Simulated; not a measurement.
Calculated with an electronic-structure code (gas phase, PBE0-D4/def2-TZVP geometries, no zero-point term in ΔE). CBS: MP2 limit from def2 TZ/QZ plus the TZ coupled-cluster correction, frozen cores. This one scheme is used for every species. DFT in def2-TZVPP. B3LYP here is the variant with VWN-RPA as its local correlation; programs differ in this. For Ge outer-core shells are correlated without core-valence functions, which leaves a few kJ/mol of doubt a bond. Scalar relativity is left out up to krypton. Each species was taken in one conformer, which may not be the lowest.

Consider the germylene formation by 1,1-elimination: `[CH3][Ge]([NH2])([F])[SH]` → `[CH3][Ge][F]` + `NS`.

```tsv
level	ΔE (kJ/mol)	difference from CCSD(T)/CBS
PBE-D4	264.0	-22.8
r2SCAN-D4	294.5	7.7
PBE0-D4	286.2	-0.6
B3LYP-D4	261.2	-25.6
ωB97X-V	285.8	-1.0
ωB97M-V	272.4	-14.4
B2PLYP	272.7	-14.1
PBE	253.0	-33.8
r2SCAN	291.4	4.6
PBE0	276.3	-10.5
B3LYP	243.6	-43.2
HF/def2-TZVPP	277.1	-9.7
MP2/def2-TZVPP	319.2	32.4
SCS-MP2/def2-TZVPP	301.2	14.4
CCSD/def2-TZVPP	296.5	9.7
CCSD(T)/def2-TZVPP	299.8	13.0
HF/def2-QZVPP	274.0	-12.8
MP2/def2-QZVPP	310.7	23.9
SCS-MP2/def2-QZVPP	294.6	7.8
HF/CBS(def2)	273.6	-13.2
MP2/CBS(def2)	306.2	19.4
CCSD/CBS(def2)	283.5	-3.3
CCSD(T)/CBS	286.8	0
```

Largest T1 diagnostic among the species: 0.013.

The D4 term adds +17.6 kJ/mol with B3LYP and +9.9 kJ/mol with PBE0; it sums over pairs of atoms, weighted by their polarisabilities, and B3LYP, whose exchange is more repulsive, gets the larger term. From PBE to PBE0 (25 % exact exchange), in def2-TZVPP and without D4, ΔE moves by +23.4 kJ/mol. In def2-TZVPP, CCSD(T) changes the Hartree–Fock value by +22.8 kJ/mol (the triples alone add +3.3 kJ/mol) and MP2 changes it by +42.1 kJ/mol.

CCSD(T)/CBS has its own doubt, a few kJ/mol and more with outer-core shells, so smaller differences from it don't rank the levels.

Wall-clock times of runs on species here (5 to 11 atoms): PBE-D4/def2-TZVPP single point (3 runs), 0.7 to 4.2 s each; B97M-V/def2-TZVPP single point (2 runs), 1.9 to 3.7 s each; wB97M-V/def2-TZVPP single point (3 runs), 2.4 to 20 s each; PBE0-D4/def2-TZVP vibrational analysis (2 runs), 9 to 39 s each. They ran on 2 threads of AMD EPYC 7R13 (where recorded). Some hosts were shared with other jobs. The program was a development build.
